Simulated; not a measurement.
Reaction (formal exchange of groups at a B–C bond): `CCCBN` + `C#C/N=C/O` → `NB/N=C/O` + `C#CCCC`

Isolated molecules relaxed with PBE0-D4/def2-TZVP; ΔE leaves out vibrations. CBS: MP2 limit from def2 TZ/QZ plus the TZ coupled-cluster correction, frozen cores. Double bonds are as drawn, so ΔE can hold a change between cis and trans. DFT in def2-TZVPP. B3LYP here is the variant with VWN-RPA as its local correlation; programs differ in this. One conformer a species, not always the lowest.

`CCCBN`:

Cartesian coordinates in Å:
```
C 1.449 0.402 1.379
C 1.258 0.303 -0.125
C 0.092 -0.604 -0.533
B -1.342 -0.053 -0.189
N -2.398 -0.176 -1.086
H 1.655 -0.582 1.810
H 2.286 1.057 1.631
H 0.557 0.795 1.871
H 2.184 -0.069 -0.577
H 1.107 1.306 -0.541
H 0.209 -1.567 -0.014
H 0.162 -0.840 -1.603
H -1.585 0.486 0.858
H -2.303 -0.607 -1.992
H -3.329 0.147 -0.890
```

`C#C/N=C/O`:

Cartesian coordinates in Å:
```
C 1.463 -0.267 -1.787
C 0.890 -0.056 -0.749
N 0.352 0.209 0.439
C -0.885 0.026 0.649
O -1.436 0.284 1.824
H 1.959 -0.457 -2.707
H -1.606 -0.348 -0.078
H -0.735 0.609 2.409
```

`NB/N=C/O`:

Cartesian coordinates in Å:
```
N -0.076 0.489 -2.002
B 0.102 -0.281 -0.857
N -0.103 0.335 0.440
C 0.060 -0.375 1.468
O -0.102 0.089 2.706
H 0.047 0.134 -2.933
H -0.341 1.459 -1.952
H 0.420 -1.438 -0.974
H 0.345 -1.433 1.488
H -0.352 1.021 2.616
```

`C#CCCC`:

Cartesian coordinates in Å:
```
C -1.820 2.029 -1.298
C -1.296 1.018 -0.917
C -0.641 -0.187 -0.440
C 0.596 0.099 0.412
C 1.261 -1.177 0.895
H -2.288 2.922 -1.638
H -0.359 -0.805 -1.300
H -1.357 -0.779 0.140
H 0.304 0.720 1.263
H 1.301 0.694 -0.176
H 2.142 -0.960 1.502
H 0.577 -1.774 1.505
H 1.582 -1.800 0.055
```

```csv
level,ΔE (kJ/mol),difference from CCSD(T)/CBS
PBE-D4,-88.5,20.0
r2SCAN-D4,-96.6,11.9
PBE0-D4,-95.3,13.2
B3LYP-D4,-98.7,9.8
ωB97X-V,-103.1,5.4
ωB97M-V,-105.7,2.8
B2PLYP,-105.2,3.3
PBE,-89.5,19.0
r2SCAN,-96.9,11.6
PBE0,-96.2,12.3
B3LYP,-100.2,8.3
HF/def2-TZVPP,-120.3,-11.8
MP2/def2-TZVPP,-110.1,-1.6
SCS-MP2/def2-TZVPP,-111.2,-2.7
CCSD/def2-TZVPP,-109.9,-1.4
CCSD(T)/def2-TZVPP,-107.4,1.1
HF/def2-QZVPP,-121.0,-12.5
MP2/def2-QZVPP,-110.9,-2.4
SCS-MP2/def2-QZVPP,-112.1,-3.6
HF/CBS(def2),-121.1,-12.6
MP2/CBS(def2),-111.1,-2.6
CCSD/CBS(def2),-111.0,-2.5
CCSD(T)/CBS,-108.5,0
```

Largest T1 diagnostic among the species: 0.015.

From PBE to PBE0 (25 % exact exchange), in def2-TZVPP and without D4, ΔE moves by −6.7 kJ/mol. In def2-TZVPP, CCSD(T) changes the Hartree–Fock value by +12.9 kJ/mol (the triples alone add +2.4 kJ/mol) and MP2 changes it by +10.2 kJ/mol.

CCSD(T)/CBS has its own doubt, a few kJ/mol and more with outer-core shells, so smaller differences from it don't rank the levels.

Wall-clock times of runs on species here (8 to 15 atoms): PBE-D4/def2-TZVPP single point (4 runs), 0.75 to 3.2 s each; B3LYP-D4/def2-TZVPP single point (4 runs), 1.1 to 5.5 s each; wB97X-V/def2-TZVPP single point (4 runs), 2 to 10 s each; wB97M-V/def2-TZVPP single point (4 runs), 2.5 to 14 s each; PBE0-D4/def2-TZVP relaxation (4 runs), 9.5 to 37 s each; CCSD(T)/def2-TZVPP single point (4 runs), 14 s to 10 min each. They ran on 2 to 4 threads of Arm Neoverse V1 or Arm Neoverse V2 (where recorded). Some hosts were shared with other jobs. The program was a development build.
